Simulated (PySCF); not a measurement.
# NMR parameters of PdCpH(PH3)

PdCpH(PH3), C5H9PPd.

Cartesian coordinates in Å; atom numbers follow the order of the lines, from 1:
```xyz
16

Pd    0.1375   -0.0943   -0.6613
C     1.7074   -0.1080    0.9318
C     0.7926   -1.1297    1.3591
C    -0.4300   -0.4976    1.6426
C    -0.2569    0.9244    1.4805
C     1.0727    1.1697    1.0982
H     2.7537   -0.2643    0.6714
H     1.0015   -2.1968    1.4081
H    -1.3470   -0.9886    1.9674
H    -1.0195    1.6789    1.6721
H     1.5303    2.1409    0.9192
H     1.0349   -0.3428   -1.8912
P    -1.3940   -0.0831   -2.2422
H    -1.5395   -1.2259   -3.0724
H    -1.3062    0.8832   -3.2793
H    -2.7718    0.1002   -1.9375
```

GIAO calculations in PySCF 2.14.0 with density-fitted response routines on the PBE0-D3(BJ)/def2-SVP structure: isolated species, scalar relativity only through the core potential, equivalent atoms averaged; basis pcSseg-1 (def2-TZVP on Pd).

**Question.** Give the isotropic shieldings (ppm) with KT2, PBE0.

**Answer.** 
```csv
atoms,environment,KT2,PBE0
P13,"phosphorus bonded to Pd, 3 H",495.0,475.2
C2/C3/C4/C5/C6,"carbon bonded to 2 C, Pd, H",93.0,86.7
H7/H8/H9/H10/H11,"hydrogen on a carbon bonded to 2 C, Pd",25.43,25.46
H14/H15/H16,hydrogen on a phosphorus bonded to Pd,27.00,27.30
H12,"hydrogen on a Pd bonded to 5 C, P",38.70,39.92
HOMO–LUMO gap (eV),–,2.45,4.31
```

**Question.** And the chemical shifts, against references computed in the same way?

**Answer.** 
```json
{"atoms": "P13", "nucleus, reference": "31P, H3PO4", "KT2": "-169.5", "PBE0": "-165.1"}
{"atoms": "C2/C3/C4/C5/C6", "nucleus, reference": "13C, TMS", "KT2": "90.3", "PBE0": "97.7"}
{"atoms": "H7/H8/H9/H10/H11", "nucleus, reference": "1H, TMS", "KT2": "5.75", "PBE0": "5.81"}
{"atoms": "H14/H15/H16", "nucleus, reference": "1H, TMS", "KT2": "4.18", "PBE0": "3.97"}
{"atoms": "H12", "nucleus, reference": "1H, TMS", "KT2": "-7.52", "PBE0": "-8.65"}
```

**Question.** Which part of the shielding of P13 depends on the functional?

**Answer.** Diamagnetic: KT2 969, PBE0 967 ppm; paramagnetic: KT2 -474, PBE0 -491 ppm. The diamagnetic part, set mainly by inner electrons, hardly moves; the paramagnetic part goes with low-lying magnetically allowed excitations and carries the spread.

Pd is described by an effective core potential, so it has no shielding of its own here; spin–orbit effects on the atoms bonded to it, which can be large, are absent, and the values of these neighbours are rough. Experimental scales use liquid or dissolved standards, which lie at an offset from isolated H3PO4.

Wall-clock times with 16 atoms in the input: KT2/pcSseg-1 Pd:def2-TZVP NMR shielding, 91 s; PBE0/pcSseg-1 Pd:def2-TZVP NMR shielding, 1.7 min. They ran on one thread of Intel Xeon at 2.5 GHz. This isn't a like-for-like benchmark. The hosts were shared with other jobs.
